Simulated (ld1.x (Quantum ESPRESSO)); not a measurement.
# Pseudopotential generation for Cr (Z = 24): TM, PBE, scalar-relativistic.

* Element: chromium
* Generator: ld1.x (Quantum ESPRESSO) 7.5
* Type: norm-conserving Troullier–Martins (Kleinman–Bylander form)
* Functional: PBE
* Relativity: scalar-relativistic
* Frozen core: [Ne]
* Valence charge: 14
* Reference configuration: 3s2 3p6 3d5 4s1 4p0
* Partial waves: 3p (bound): rc 0.95 bohr; 3d (bound): rc 1.75 bohr; 3s (bound): rc 0.85 bohr
* Local potential: the s channel
* Core correction: a·sin(br)/r model core, default radius (core density twice the valence density)

Occupied shells without a wave of their own: 4s. They enter only through the test configuration that unscreens the potential, and ld1.x also counts them in the model core charge.

All-electron outer shells of the reference configuration (PBE, scalar-relativistic, ld1.x):

```
shell  level (eV)  outermost node (bohr)  outermost maximum (bohr)
   2s     -667.15                   0.09                      0.24
   2p     -560.70                      –                      0.20
   3s      -73.99                   0.36                      0.78
   3p      -45.44                   0.33                      0.80
   4s       -4.01                   1.12                      2.74
   3d       -2.91                      –                      0.84
   4p       -0.99                   1.25                      3.94
```

What the tests gave:

* Cutoffs needed: 160 Ry and 300 Ry (the cutoffs (Ry, on a coarse ladder) from which the occupation-weighted sum of valence levels, in a spherical-Bessel basis at the reference potential, stays within 10 and 1 mRy of its value at 400 Ry)
* Ghost test: no extra level below or beside the all-electron valence levels (p, d, s, f tested) (spherical-Bessel basis up to 400 Ry, 20 bohr box)
* Largest excitation error: -466 meV (all-electron minus pseudo) for 3s2 3p6 3d3 4s0 4p0, out of 7 test configurations

ld1.x takes every shell without a wave as core, so the model core holds the 4s electrons as well and exchange and correlation see them twice. This cancels in the reference configuration, but the file is broken for other ones, and its errors say nothing about a proper core correction.

Generation and tests took about 2.1 s on one core of a shared server CPU.
